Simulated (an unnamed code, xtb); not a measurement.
One start relaxed at several levels (xtb for GFN2-xTB, else the unnamed code in def2-TZVP; the unnamed code runs unrestricted): Cl4HSi2 (intended: SMILES Cl[Si](Cl)[SiH](Cl)Cl), all coordinates scaled by 0.88.

```xyz
7

Cl     1.2423     0.8283    -1.9839
Si     0.2100     1.0812    -0.5402
Cl    -1.3412     1.7366    -1.1529
Si    -0.0259    -0.6364     0.5257
Cl     1.5382    -0.9531     1.3154
Cl    -1.2334    -0.2767     1.7862
H     -0.3900    -1.7800     0.0497
```
Charge 0, spin multiplicity 2.

Bonds are judged by distance (1.2 times the sum of covalent radii, 1.32 for bridging hydrogen, 1.5 where pieces are held stiffly; atoms across a flat four-ring of two O, N, S or halogen bridges, and doubly bridged s-block atoms, are not joined).

The multiplicity alone is fixed; the levels may sit in different spatial states.

```
level     first stationary point  lowering from it (kcal/mol)  final structure  point group  Cl–Si bonds (Å)  Si–Si bonds (Å)  Si–H bonds (Å)  lowest mode (cm⁻¹)  rough cost (core-s, shared machine)
--------  ----------------------  ---------------------------  ---------------  -----------  ---------------  ---------------  --------------  ------------------  -----------------------------------
GFN2-xTB                 minimum                          0.0       same bonds           Cs   2.023 to 2.037            2.313           1.467                  22                                    -
PBE                      minimum                          0.0       same bonds           Cs   2.060 to 2.076            2.377           1.492                  22                                  500
PBE0                     minimum                          0.0       same bonds           Cs   2.043 to 2.055            2.357           1.480                  23                                 1000
```

GFN2-xTB: This xTB method has no spin polarisation; the multiplicity only sets the occupations.
PBE, PBE0: At the end point <S²> = 0.75.
